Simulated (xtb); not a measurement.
Cl3Fe, charge -1, singlet, geometry from GFN2-xTB of the parent state (such geometries of metal compounds can be far from the true shape) (a state made from the parent by changing its charge); GFN1-xTB in xtb 6.7.1.

The xtb input:
```
$ xtb mol.xyz --gfn 1 --chrg -1 --uhf 0 --json

# file mol.xyz
4

Fe    -0.09061902    -0.36016981    -0.20402693
Cl     1.97242024    -0.04348847    -0.35061360
Cl    -0.67696321    -0.59021958     1.79126336
Cl    -1.15686324     1.18455599    -1.12860857
```

It wrote (shortened):

```
   ID    Z sym.   atoms
    1   26 Fe     1
    2   17 Cl     2-4

           -------------------------------------------------
          |                Calculation Setup                |
           -------------------------------------------------

           -------------------------------------------------
          |                 G F N 1 - x T B                 |
           -------------------------------------------------

          ...................................................
          :                      SETUP                      :
          :.................................................:
          :  # basis functions                  40          :
          :  # atomic orbitals                  36          :
          :  # shells                           12          :
          :  # electrons                        30          :
          :  # halogen bonds                     0          :
          :  max. iterations                   250          :
          :  Hamiltonian                  GFN1-xTB          :
          :  restarted?                      false          :
          :  GBSA solvation                  false          :
          :  PC potential                    false          :
          :  electronic temp.          300.0000000     K    :
          :  accuracy                    1.0000000          :
          :  -> integral cutoff          0.2500000E+02      :
          :  -> integral neglect         0.1000000E-07      :
          :  -> SCF convergence          0.1000000E-05 Eh   :
          :  -> wf. convergence          0.2000000E-04 e    :
          :  Broyden damping             0.4000000          :
          :  net charge                         -1          :
          :  unpaired electrons                  0          :
          ...................................................

 iter      E             dE          RMSdq      gap      omega  full diag
   1    -13.5513959 -0.135514E+02  0.199E+01    0.75       0.0  T
   2     17.4481733  0.309996E+02  0.415E+01    0.02       1.0  T
   3    -15.3929709 -0.328411E+02  0.104E+01    0.80       1.0  T
   4    -15.8972643 -0.504293E+00  0.543E+00    0.74       1.0  T
   5    -16.0966092 -0.199345E+00  0.295E+00    0.55       1.0  T
   6    -16.1057559 -0.914672E-02  0.250E+00    0.56       1.0  T
   7    -16.1339037 -0.281479E-01  0.313E-01    0.62       1.0  T
   8    -16.1333218  0.581923E-03  0.613E-01    0.61       1.0  T
   9    -16.1340622 -0.740403E-03  0.799E-02    0.62       1.0  T
  10    -16.1341087 -0.464494E-04  0.755E-02    0.61       1.0  T
  11    -16.1341098 -0.115008E-05  0.207E-02    0.61       2.4  T
  12    -16.1341103 -0.436514E-06  0.219E-03    0.61      22.9  T
  13    -16.1341103 -0.482446E-07  0.103E-04    0.61     486.3  T
  14    -16.1341103 -0.589466E-10  0.398E-06    0.61   12571.3  T

   *** convergence criteria satisfied after 14 iterations ***

         :::::::::::::::::::::::::::::::::::::::::::::::::::::
         ::                     SUMMARY                     ::
         :::::::::::::::::::::::::::::::::::::::::::::::::::::
         :: total energy             -16.119860933724 Eh    ::
         :: gradient norm              0.023141627766 Eh/a0 ::
         :: HOMO-LUMO gap              0.614778939875 eV    ::
         ::.................................................::
         :: SCC energy               -16.134110310411 Eh    ::
         :: -> electrostatic           0.080816375699 Eh    ::
         :: repulsion energy           0.016236871122 Eh    ::
         :: dispersion energy         -0.001987494435 Eh    ::
         :: halogen bond corr.         0.000000000000 Eh    ::
         :: add. restraining           0.000000000000 Eh    ::
         :: total charge              -0.999999999971 e     ::
         :::::::::::::::::::::::::::::::::::::::::::::::::::::

           -------------------------------------------------
          |                Property Printout                |
           -------------------------------------------------

    * Orbital Energies and Occupations

         #    Occupation            Energy/Eh            Energy/eV
      -------------------------------------------------------------
         1        2.0000           -0.7374983             -20.0683
       ...           ...                  ...                  ...
         3        2.0000           -0.7269097             -19.7802
         4        2.0000           -0.3443869              -9.3712
         5        2.0000           -0.3364509              -9.1553
         6        2.0000           -0.3364509              -9.1553
         7        2.0000           -0.3360256              -9.1437
         8        2.0000           -0.3229781              -8.7887
         9        2.0000           -0.3229781              -8.7887
        10        2.0000           -0.3167553              -8.6194
        11        2.0000           -0.3167553              -8.6194
        12        2.0000           -0.3093524              -8.4179
        13        2.0000           -0.2395725              -6.5191
        14        2.0000           -0.2366717              -6.4402
        15        2.0000           -0.2366717              -6.4402 (HOMO)
        16        0.0000           -0.2140790              -5.8254 (LUMO)
        17        0.0000           -0.2140790              -5.8254
        18                          0.0032464               0.0883
        19                          0.1316888               3.5834
        20                          0.1318512               3.5879
        21                          0.1318512               3.5879
        22                          0.1382885               3.7630
        23                          0.1385568               3.7703
        24                          0.1385568               3.7703
        25                          0.1392444               3.7890
        26                          0.1392444               3.7890
       ...                                ...                  ...
        36                          0.6482289              17.6392
      -------------------------------------------------------------
                  HL-Gap            0.0225927 Eh            0.6148 eV
             Fermi-level           -0.2253643 Eh           -6.1325 eV

  Mulliken/CM5 charges         n(s)   n(p)   n(d)
     1Fe    0.05777  0.24970   0.273  0.901  6.769
     2Cl   -0.35259 -0.41657   1.885  5.478 -0.010
     3Cl   -0.35259 -0.41657   1.885  5.478 -0.010
     4Cl   -0.35259 -0.41657   1.885  5.478 -0.010

Wiberg/Mayer (AO) data.
largest (>0.10) Wiberg bond orders for each atom

 ---------------------------------------------------------------------------
     #   Z sym  total        # sym  WBO       # sym  WBO       # sym  WBO
 ---------------------------------------------------------------------------
     1  26 Fe   3.161 --     2 Cl   1.054     4 Cl   1.054     3 Cl   1.054
     2  17 Cl   1.105 --     1 Fe   1.054
     3  17 Cl   1.105 --     1 Fe   1.054
     4  17 Cl   1.105 --     1 Fe   1.054
 ---------------------------------------------------------------------------

Topologies differ in total number of bonds
Writing topology from bond orders to xtbtopo.mol

 dipole moment from electron density (au)
     X       Y       Z
  -0.1820  -0.7233  -0.4097  total (Debye):    2.163

           -------------------------------------------------
          | TOTAL ENERGY              -16.119860933724 Eh   |
          | GRADIENT NORM               0.023141627766 Eh/α |
          | HOMO-LUMO GAP               0.614778939875 eV   |
           -------------------------------------------------

normal termination of xtb
```
